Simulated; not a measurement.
C$_{6}$H$_{12}$O, SMILES `C=COCCCC`, relaxed with RKS PBE0-D4/def2-TZVP from a GFN2-xTB geometry. The force threshold is 0.005 eV/Å; the program also tests the step.

The species carries charge 0 and has multiplicity 1.

Start:

```xyz
19

C    -0.515    2.345   -2.055
C    -0.096    2.376   -0.799
O    -0.200    1.424    0.152
C    -0.819    0.204   -0.207
C    -0.790   -0.726    1.002
C     0.629   -1.109    1.428
C     1.309   -2.064    0.455
H    -0.356    3.193   -2.694
H    -1.024    1.505   -2.491
H     0.408    3.242   -0.389
H    -0.291   -0.245   -1.058
H    -1.860    0.391   -0.510
H    -1.362   -1.625    0.763
H    -1.284   -0.215    1.830
H     1.221   -0.197    1.524
H     0.579   -1.582    2.411
H     1.444   -1.603   -0.521
H     2.290   -2.346    0.830
H     0.718   -2.969    0.329
```

```csv
step,energy (eV),largest force (eV/Å),largest move (Å)
1,-8457.5876,0.458,0.000
2,-8457.6065,0.193,0.042
3,-8457.6106,0.047,0.043
4,-8457.6115,0.047,0.027
5,-8457.6127,0.042,0.060
6,-8457.6134,0.049,0.063
7,-8457.6138,0.041,0.030
8,-8457.6142,0.028,0.037
9,-8457.6143,0.015,0.010
10,-8457.6143,0.006,0.004
11,-8457.6143,0.004,0.004
```

End:

```xyz
19

C    -0.525    2.261   -2.064
C    -0.018    2.302   -0.834
O    -0.116    1.378    0.135
C    -0.840    0.202   -0.175
C    -0.812   -0.710    1.029
C     0.584   -1.140    1.463
C     1.341   -1.936    0.412
H    -0.348    3.098   -2.724
H    -1.108    1.434   -2.444
H     0.561    3.151   -0.486
H    -0.392   -0.279   -1.053
H    -1.872    0.468   -0.435
H    -1.414   -1.594    0.786
H    -1.316   -0.206    1.859
H     1.160   -0.252    1.738
H     0.491   -1.739    2.374
H     1.545   -1.339   -0.480
H     2.303   -2.279    0.799
H     0.776   -2.819    0.100
```

Hardware: 2 threads of an AMD EPYC 7R13 on a shared host and a share of an NVIDIA H100 80 GB. Wall time 37 s, peak host memory 0.88 GiB.
